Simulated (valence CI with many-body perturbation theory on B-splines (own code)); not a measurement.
**Es LXI: input, log and results**

Method: relativistic CI+MBPT: three valence electrons over a frozen Dirac-Fock core [Kr], a basis of 7 s, 7 p, 8 d, 6 f, 4 g, 1 h functions for each j, with the one-electron correlation potential Σ1 (screened to all orders), the two-electron term Σ2, the three-electron term Σ3, Breit, model QED; selected single and double excitations, second order for the rest, scaled by the run's own slope (own B-spline code, finite nucleus).

Command, and the settings that its task file holds:

```sh
python run_cv.py task.json out
```

```
atom Es  Z=99  mass_number=252  rms_radius_fm=5.8505
core [Kr]
valence 4d3
avg = 1
basis = M
beyond = 1
breit = 1
cap = 32000
capref = 2200
cscale = 1
de = 0.0
dress = 0
eps = 2e-08
extrap = 1
h = 0.27
hh = 1
l2 = 3
lcore = 6
maxit = 60
n2 = 5
natural = 1
nlev = 190
nno = [4, 4, 5, 4, 3, 1]
nroot = 40
nsp = [3, 3, 3, 2, 1, 0]
pt2 = 1
qed = 1
rpa = 1
s1 = 1
s2 = 1
s3 = 1
screen = 1
tol = 2e-05
whole = 1
```

**Question.** Roughly how long does this run take on one core of Intel(R) Xeon(R) Processor @ 2.30GHz, and how much memory?

**Answer.** 38 s on 1 thread of Intel(R) Xeon(R) Processor @ 2.30GHz, on a shared host, peak memory 0.45 GiB.

Log. The first blocks belong to the next ion, which gives the ionisation energy. Fields: 2J, parity (1 odd), roots, reference size, generating configurations, candidates as configurations/state functions, variational space P, stored matrix elements, Davidson steps; e2 is the range of second-order energies in hartree. The first line gives the box (bohr), its intervals, the orbitals and the steps of their self-consistent field. Window is the range of levels sought, series limit the energy at which the first omitted orbital would enter, core excitation an estimate of the first excitation out of the core, left out the lowest levels not solved, and shifts from estimates the range by which levels moved from their first estimate, all in cm⁻¹.

```
rmax 2.4 intervals 56 orbitals 59 references ['4d3', '4d2 4f', '4d 4f2', '4f3', '4d2 5s'] scf 2 t 1.2
2J=4 par=0 roots 2 ref 43 generators 2 cand 639/639 P 541/541 nnz 0 it 0
2J=4 par=0 roots 2 ref 43 generators 3 cand 141/141 P 619/619 nnz 0 it 0
   second order: generators 6 cand 63/63 e2 -0.00000 -0.00000
2J=0 par=0 roots 2 ref 13 generators 3 cand 207/207 P 206/206 nnz 0 it 0
2J=0 par=0 roots 2 ref 13 generators 4 cand 14/14 P 216/216 nnz 0 it 0
   second order: generators 6 cand 4/4 e2 -0.00000 -0.00000
reference levels 1507, estimated 94, window 3319332 1/cm; series limit 19710446, core excitation 2074582
2J=3 par=0 roots 5 ref 104 generators 6 cand 1493/3637 P 1285/3382 nnz 3e+06 it 4
2J=3 par=0 roots 5 ref 104 generators 10 cand 1953/4902 P 1525/4020 nnz 3.9e+06 it 4
   second order: generators 10 cand 1713/4264 e2 -0.00001 -0.00000
2J=5 par=0 roots 5 ref 126 generators 4 cand 1743/5184 P 1291/3995 nnz 4.2e+06 it 4
2J=5 par=0 roots 5 ref 126 generators 8 cand 2055/6354 P 1559/4820 nnz 5.7e+06 it 4
   second order: generators 9 cand 1787/5529 e2 -0.00001 -0.00000
2J=9 par=0 roots 3 ref 107 generators 3 cand 692/1807 P 1109/3263 nnz 3e+06 it 3
2J=9 par=0 roots 3 ref 107 generators 7 cand 1971/6111 P 1295/3851 nnz 4e+06 it 4
   second order: generators 9 cand 1785/5523 e2 -0.00001 -0.00000
2J=7 par=0 roots 3 ref 123 generators 2 cand 857/2415 P 1199/3684 nnz 3.7e+06 it 3
2J=7 par=0 roots 3 ref 123 generators 6 cand 2090/6898 P 1461/4530 nnz 5.3e+06 it 4
   second order: generators 7 cand 1828/6052 e2 -0.00001 -0.00000
2J=1 par=0 roots 2 ref 59 generators 2 cand 671/1043 P 1068/1738 nnz 0 it 4
2J=1 par=0 roots 2 ref 59 generators 6 cand 1759/2872 P 1316/2158 nnz 0 it 4
   second order: generators 7 cand 1511/2452 e2 -0.00000 -0.00000
2J=11 par=0 roots 1 ref 75 generators 1 cand 693/1639 P 778/2045 nnz 0 it 4
2J=11 par=0 roots 1 ref 75 generators 2 cand 1880/5238 P 968/2577 nnz 1.9e+06 it 4
   second order: generators 4 cand 1690/4706 e2 -0.00001 -0.00001
2J=7 par=1 roots 3 ref 150 generators 5 cand 2612/7954 P 1388/4641 nnz 4e+06 it 4
2J=7 par=1 roots 3 ref 150 generators 6 cand 1903/5963 P 1887/6214 nnz 6.8e+06 it 4
   second order: generators 7 cand 1404/4390 e2 -0.00001 -0.00001
2J=9 par=1 roots 3 ref 128 generators 4 cand 2333/6735 P 1479/4581 nnz 3.9e+06 it 4
...
2J=5 par=1 roots 4 ref 150 generators 6 cand 1743/5270 P 2111/6608 nnz 7.7e+06 it 4
   second order: generators 10 cand 2662/8226 e2 -0.00002 -0.00000
2J=3 par=1 roots 3 ref 126 generators 5 cand 2321/5664 P 1692/4505 nnz 3.7e+06 it 4
2J=3 par=1 roots 3 ref 126 generators 6 cand 1535/3785 P 2217/5832 nnz 5.8e+06 it 4
   second order: generators 10 cand 2296/5734 e2 -0.00001 -0.00000
2J=11 par=1 roots 2 ref 95 generators 4 cand 1796/4712 P 1352/3889 nnz 2.8e+06 it 3
2J=11 par=1 roots 2 ref 95 generators 4 cand 1310/3415 P 1712/4819 nnz 4.2e+06 it 3
   second order: generators 6 cand 950/2485 e2 -0.00001 -0.00001
left out: unestimated 4851220, estimated 3789010, shifts from estimates -15 to 12
operators 3.2
```

The Davidson iterations converged.

No measured spectrum was set against this ion. As an estimate, large intervals hold to a few tenths of a per cent, small ones and those within an open d or f shell to about a per cent. Excitations out of the core, of the other parity, are not computed and may begin above about 206 eV (a cautious bound); beyond it only levels of the ground parity were kept, without lifetimes.

| Property | Result |
| --- | --- |
| Valence energy | -445.1039 hartree |
| Ionisation energy | 3949.8 eV (NIST: 3947 ± 10 eV (theoretical)) |
| Reference configurations for the orbitals | 4d3, 4d2 4f, 4d 4f2, 4f3, 4d2 5s |
| Radial orbitals | 59 |
| Box radius | 2.448 bohr |
| Largest variational space | 6608 |
| Lowest levels | (4d3/2^3) J=3/2 0, (4d3/2^2 4d5/2) J=5/2 [a] 651080, (4d3/2^2 4d5/2) J=3/2 676590, (4d3/2^2 4d5/2) J=9/2 700620, (4d3/2^2 4d5/2) J=7/2 703100, (4d3/2^2 4d5/2) J=1/2 703640, (4d3/2^2 4d5/2) J=5/2 [b] 818670, (4d3/2 4d5/2^2) J=7/2 [a] 1343300, (4d3/2 4d5/2^2) J=9/2 1369600, (4d3/2 4d5/2^2) J=3/2 [a] 1389100, (4d3/2 4d5/2^2) J=1/2 1404100, (4d3/2 4d5/2^2) J=5/2 [a] 1404700, (4d3/2 4d5/2^2) J=11/2 1414300, (4d3/2 4d5/2^2) J=7/2 [b] 1453400 cm⁻¹ |

Levels are named by their leading jj configuration (3d3/2^4 stands for four electrons in 3d with j = 3/2), which in mixed levels can hold well under half, so a name can repeat and another be missing. Letters in brackets count levels of one name in rising energy.
